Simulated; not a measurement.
Vertical singlet–triplet gap (eV) of eight silicon and germanium compounds: PBE beside CAM-B3LYP, computed with an electronic-structure code for isolated molecules in the bases named; differences from unrounded values. The eight are the first of their class met in an unordered collection, after screening for sound electronic states; none was chosen by its value. Functionals give these values as differences of separate SCF runs (ΔSCF), EOM-CCSD as a root; each molecule has one DFT geometry for both levels.

| molecule | basis | CAM-B3LYP |
|---|---|---|
| C2H6N2Si, SMILES C(#C)[SiH](N)N | def2-TZVPD | 4.96 |
| Ge(H)2(Cl)(OMe) (CH5ClGeO), SMILES [O]([GeH2][Cl])C | def2-SVPD | 6.62 |
| C3H4O2Si, SMILES C=C1OC(=O)[SiH2]1 | def2-SVPD | 4.22 |
| Si(H)(Cl)2(vinyl) (C2H4Cl2Si), SMILES C=C[SiH](Cl)Cl | def2-SVPD | 4.19 |
| C2H7ClSi, SMILES C[SiH](C)Cl | def2-SVPD | 7.67 |
| SiF2ClBr, SMILES Br[Si](F)(Cl)F | def2-SVPD | 6.95 |
| CH4F2GeO, SMILES [F][Ge]([CH3])([OH])[F] | def2-SVPD | 7.69 |
| Se(SiH3)2 (H₆SeSi₂), SMILES [SiH3][Se][SiH3] | def2-SVPD | 5.21 |

Estimate the PBE values and say how PBE differs from CAM-B3LYP over the set. (The exact figures need the calculation; the answer reports its results.)


| molecule | PBE | difference |
|---|---|---|
| C2H6N2Si, SMILES C(#C)[SiH](N)N | 4.81 | -0.15 |
| Ge(H)2(Cl)(OMe) (CH5ClGeO), SMILES [O]([GeH2][Cl])C | 5.75 | -0.88 |
| C3H4O2Si, SMILES C=C1OC(=O)[SiH2]1 | 3.98 | -0.25 |
| Si(H)(Cl)2(vinyl) (C2H4Cl2Si), SMILES C=C[SiH](Cl)Cl | 4.24 | 0.05 |
| C2H7ClSi, SMILES C[SiH](C)Cl | 6.82 | -0.85 |
| SiF2ClBr, SMILES Br[Si](F)(Cl)F | 6.34 | -0.61 |
| CH4F2GeO, SMILES [F][Ge]([CH3])([OH])[F] | 7.03 | -0.66 |
| Se(SiH3)2 (H₆SeSi₂), SMILES [SiH3][Se][SiH3] | 4.72 | -0.49 |
PBE lies below CAM-B3LYP in 7 and above it in 1 of the eight; the mean signed difference is -0.48 and the largest -0.88 eV.
